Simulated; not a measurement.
`CBNBN` + `CC(Cl)Br` → `CBC(Cl)Br` + `CNBN`  (formal exchange of groups at a B–N bond)

Program: an electronic-structure code. Geometries: PBE0-D4/def2-TZVP. ΔE: electronic, gas phase. CBS: MP2 limit from def2 TZ/QZ plus the TZ coupled-cluster correction, frozen cores. DFT in def2-TZVPP. B3LYP here is the variant with VWN-RPA as its local correlation; programs differ in this. For Br outer-core shells are correlated without core-valence functions, which leaves a few kJ/mol of doubt a bond. Scalar relativity is left out up to krypton. Each species was taken in one conformer, which may not be the lowest. Close contacts that the SMILES don't draw, and that count in the energies: Br···B 2.46 Å in `CBC(Cl)Br`.

`CBNBN`:

```xyz
13

C     0.353   -2.161    0.677
B    -0.142   -0.705    0.384
N     0.566    0.188   -0.441
B     0.240    1.551   -0.799
N    -0.910    2.190   -0.336
H     0.489   -2.306    1.755
H     1.288   -2.430    0.178
H    -0.412   -2.889    0.383
H    -1.170   -0.319    0.880
H     1.425   -0.160   -0.843
H     0.984    2.153   -1.521
H    -1.580    1.751    0.271
H    -1.133    3.135   -0.588
```

`CC(Cl)Br`:

```xyz
8

C    -0.366    0.335   -0.671
C     0.373   -0.350    0.443
Cl   -0.632   -1.587    1.214
Br    0.990    0.948    1.758
H    -1.254    0.840   -0.290
H     0.283    1.072   -1.148
H    -0.671   -0.406   -1.413
H     1.276   -0.851    0.106
```

`CBC(Cl)Br`:

Cartesian coordinates in Å:
```
C -0.814 0.875 0.685
B 0.485 0.076 0.391
C 0.711 -0.720 -0.937
Cl -0.269 -0.383 -2.342
Br 0.099 -2.335 0.061
H -1.102 0.839 1.737
H -1.666 0.599 0.061
H -0.586 1.929 0.470
H 1.423 0.082 1.135
H 1.718 -0.964 -1.259
```

`CNBN`:

```xyz
11

C     0.331   -1.308   -1.090
N    -0.268   -0.487   -0.070
B     0.181    0.785    0.328
N    -0.451    1.542    1.338
H     0.684   -2.268   -0.696
H    -0.361   -1.518   -1.914
H     1.192   -0.784   -1.507
H    -1.076   -0.899    0.369
H     1.147    1.247   -0.216
H    -1.263    1.244    1.850
H    -0.115    2.447    1.608
```

(1) Is it downhill or uphill in electronic energy at CCSD(T)/CBS, and by how much? (Best estimate.)

(2) What do these levels give: r2SCAN-D4, PBE0-D4, B3LYP-D4, ωB97X-V, ωB97M-V, PBE, MP2/def2-TZVPP, SCS-MP2/def2-TZVPP, CCSD(T)/def2-TZVPP, SCS-MP2/def2-QZVPP, HF/CBS(def2), MP2/CBS(def2)? (Estimate.)

Largest T1 diagnostic among the species: 0.012.

## Answers

(1) The program gave: Uphill: ΔE = +154.1 kJ/mol.

(2) Computed: r2SCAN-D4 147.8, PBE0-D4 145.7, B3LYP-D4 149.3, ωB97X-V 152.1, ωB97M-V 152.2, PBE 141.5, MP2/def2-TZVPP 154.3, SCS-MP2/def2-TZVPP 155.1, CCSD(T)/def2-TZVPP 152.8, SCS-MP2/def2-QZVPP 156.3, HF/CBS(def2) 166.0, MP2/CBS(def2) 155.6 kJ/mol.

From PBE to PBE0 (25 % exact exchange), in def2-TZVPP and without D4, ΔE moves by +5.7 kJ/mol. In def2-TZVPP, CCSD(T) changes the Hartree–Fock value by −12.7 kJ/mol (the triples alone add −2.2 kJ/mol) and MP2 changes it by −11.2 kJ/mol.

Wall-clock times of runs on species here (8 to 13 atoms): PBE0-D4/def2-TZVPP single point (4 runs), 2.4 to 4.3 s each; r2SCAN-D4/def2-TZVPP single point (4 runs), 4.2 to 6.5 s each; wB97X-V/def2-TZVPP single point (4 runs), 6.5 to 11 s each; wB97M-V/def2-TZVPP single point (4 runs), 9 to 16 s each; MP2/def2-QZVPP single point (4 runs), 16 to 30 s each; CCSD(T)/def2-TZVPP single point (4 runs), 90 s to 4.5 min each. They ran on 2 to 4 threads of Arm Neoverse V1 (where recorded). Some hosts were shared with other jobs. The program was a development build.
